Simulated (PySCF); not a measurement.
Isomers of C4H5Cl2FSi.

All values: B3LYP/def2-SVPD (PySCF) at GFN2-xTB geometries, gas phase, one conformer each. Core orbitals are frozen in the response; Δα² is half the sum of the squared differences of the principal polarisabilities.

Problem. Rank by HOMO–LUMO gap, highest first.
A. `[CH3:1][C:2]#[C:3][C:4]([Cl:5])([Cl:6])[SiH2:7][F:8]` with C3–C4–Si7–F8 -56°
B. `[CH3:1][C:2]#[C:3][SiH2:4][C:5]([F:6])([Cl:7])[Cl:8]` with C3–Si4–C5–F6 180°
C. `C[SiH2]C#CC(F)(Cl)Cl`

Solution. B (6.94 eV), C (6.69 eV), A (6.48 eV).

All values together:

| SMILES | μ (D) | HOMO (eV) | LUMO (eV) | α (Å³) | Δα (Å³) |
| --- | --- | --- | --- | --- | --- |
| FCC=C=C[SiH](Cl)Cl | 2.18 | -7.45 | -1.07 | 15.54 | 9.11 |
| CC#CC(Cl)(Cl)[SiH2]F | 2.34 | -7.67 | -1.19 | 15.46 | 5.84 |
| C[SiH2]C#CC(F)(Cl)Cl | 2.98 | -8.24 | -1.54 | 16.04 | 7.76 |
| CC#C[SiH2]C(F)(Cl)Cl | 3.36 | -7.85 | -0.91 | 15.40 | 4.49 |

Conformers: `[F:1][CH2:2][CH:3]=[C:4]=[CH:5][SiH:6]([Cl:7])[Cl:8]` with F1–C2–C3–C4 2°, C4–C5–Si6–Cl7 -15°; `[CH3:1][C:2]#[C:3][C:4]([Cl:5])([Cl:6])[SiH2:7][F:8]` with C3–C4–Si7–F8 -56°; `[CH3:1][C:2]#[C:3][SiH2:4][C:5]([F:6])([Cl:7])[Cl:8]` with C3–Si4–C5–F6 180°.

Cost: 4 timed runs behind this (TDDFT B3LYP/def2-SVPD; inputs of 13 atoms) needed 54 to 93 s of wall time each, on one thread of Arm Neoverse N1 or Arm Neoverse V1. The hosts were shared with other jobs.
